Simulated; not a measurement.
Geometry optimisation, DFT PBE, scalar-relativistic, plane waves, PAW.

The input (input.yaml):

```yaml
crystal:
  lattice:
    - [7.232976, 0.0, 0.0]
    - [0.0, 7.232976, 0.0]
    - [0.0, 0.0, 7.232976]
  atoms:
    - { symbol: O, position: [0.9376839, 0.1703293, 0.2925316] }
    - { symbol: H, position: [0.9023668, 0.1003579, 0.1839568] }
    - { symbol: H, position: [0.8219174, 0.2195826, 0.3384011] }
    - { symbol: O, position: [0.5035194, 0.7458634, 0.2895018] }
    - { symbol: H, position: [0.3788317, 0.7677532, 0.2458485] }
    - { symbol: H, position: [0.5429335, 0.6372413, 0.2218294] }
    - { symbol: O, position: [0.1403201, 0.4805751, 0.7471844] }
    - { symbol: H, position: [0.2166458, 0.4437493, 0.6435021] }
    - { symbol: H, position: [0.0202669, 0.4282528, 0.719231] }
    - { symbol: O, position: [0.8765942, 0.7340409, 0.4545215] }
    - { symbol: H, position: [0.7793351, 0.791515, 0.3826245] }
    - { symbol: H, position: [0.9601042, 0.6845147, 0.3622989] }
    - { symbol: O, position: [0.0211841, 0.1505386, 0.7578791] }
    - { symbol: H, position: [0.0950573, 0.0428868, 0.7876383] }
    - { symbol: H, position: [-0.0986178, 0.0998428, 0.7261108] }
    - { symbol: O, position: [0.2365291, 0.8575839, 0.5133926] }
    - { symbol: H, position: [0.2269504, 0.9741421, 0.4481683] }
    - { symbol: H, position: [0.2320606, 0.7655991, 0.4161784] }
    - { symbol: O, position: [0.3913025, 0.0740123, 1.0128221] }
    - { symbol: H, position: [0.3273312, 0.1843433, 0.9719991] }
    - { symbol: H, position: [0.3792113, -0.0104915, 0.909649] }
    - { symbol: O, position: [0.6275643, 0.9068354, 0.7682331] }
    - { symbol: H, position: [0.7581137, 0.913738, 0.7972328] }
    - { symbol: H, position: [0.6198547, 0.9523239, 0.6425225] }
    - { symbol: O, position: [0.3168944, 0.4043423, 0.206211] }
    - { symbol: H, position: [0.2729877, 0.5270271, 0.1753497] }
    - { symbol: H, position: [0.3832509, 0.3651807, 0.0966895] }
    - { symbol: O, position: [0.6972996, 0.534284, 0.7042909] }
    - { symbol: H, position: [0.7063595, 0.4073509, 0.6626053] }
    - { symbol: H, position: [0.6333879, 0.5966658, 0.6045132] }
    - { symbol: Li, position: [0.840778, 0.6995223, 0.0482801] }
    - { symbol: Cl, position: [0.4440152, 0.1587443, 0.3734824] }
basis:
  ecutwfc: 420.0
kpoints:
  mp_grid: { grid: [1, 1, 1] }
hamiltonian:
  xc: pbe
scf:
  occupations: { method: fermi_dirac, width: 0.05 }
  lower_state_search: "off"
relax:
  f_tol: 0.3
  max_steps: 15
  adjacent_minimum: "off"
```

Command:

```bash
$ dft run input.yaml --threads 1 --pin off --max-ram 3072MiB --backend cpu --events-out ev --progress --plain --runs-dir out
```

Task: Where does it end, and by what steps?

Result: It did not converge within its limit. Limits of this set-up: coarse k mesh. After 14 steps the energy has fallen by 9.799 eV; Li31 moved furthest, 1.79 Å. Joined: O4–Li31, O22–Li31, O28–Li31.

| step | energy less start (eV) | largest force component (eV/Å) | accepted |
| --- | --- | --- | --- |
| 0 | 0.0000 | 2.236 | yes |
| 1 | -1.3984 | 1.618 | yes |
| 2 | -2.6311 | 1.200 | yes |
| 3 | -3.9610 | 2.278 | yes |
| 4 | -5.1361 | 1.730 | yes |
| 5 | -6.0703 | 1.132 | yes |
| 6 | -6.8200 | 1.111 | yes |
| 7 | -7.6046 | 1.174 | yes |
| 8 | -8.2786 | 0.833 | yes |
| 9 | -8.8333 | 1.177 | yes |
| 10 | -9.2017 | 1.136 | yes |
| 11 | -9.4226 | 1.148 | yes |
| 12 | -9.5673 | 0.958 | yes |
| 13 | -9.7108 | 0.561 | yes |
| 14 | -9.7989 | 0.573 | yes |

```xyz
32
Lattice="7.2330 0.0000 0.0000 0.0000 7.2330 0.0000 0.0000 0.0000 7.2330" Properties=species:S:1:pos:R:3
O 6.387 1.450 2.709
H 6.602 1.126 1.808
H 5.399 1.386 2.762
O 3.970 5.266 1.084
H 3.388 6.058 1.051
H 3.336 4.482 1.204
O 1.433 3.511 5.598
H 1.904 2.866 5.009
H 0.488 3.333 5.448
O 6.043 5.014 3.090
H 5.390 5.268 2.405
H 6.824 5.594 3.015
O 0.031 0.504 5.345
H 0.536 -0.211 4.877
H -0.235 1.054 4.576
O 1.422 6.184 3.614
H 2.117 6.880 3.500
H 1.890 5.375 3.882
O 2.604 0.442 7.507
H 1.837 0.485 6.910
H 3.386 0.408 6.901
O 4.777 6.863 5.865
H 5.726 7.172 5.749
H 4.319 7.311 5.103
O 2.256 3.311 1.068
H 1.913 3.305 0.141
H 2.503 2.383 1.247
O 5.313 3.737 5.291
H 4.755 2.981 4.971
H 5.576 4.210 4.442
Li 4.655 5.060 -0.728
Cl 3.337 1.531 3.934
```

The run took 34 s on 1 thread of Arm Neoverse V2 (shared host), peak memory 0.41 GiB.
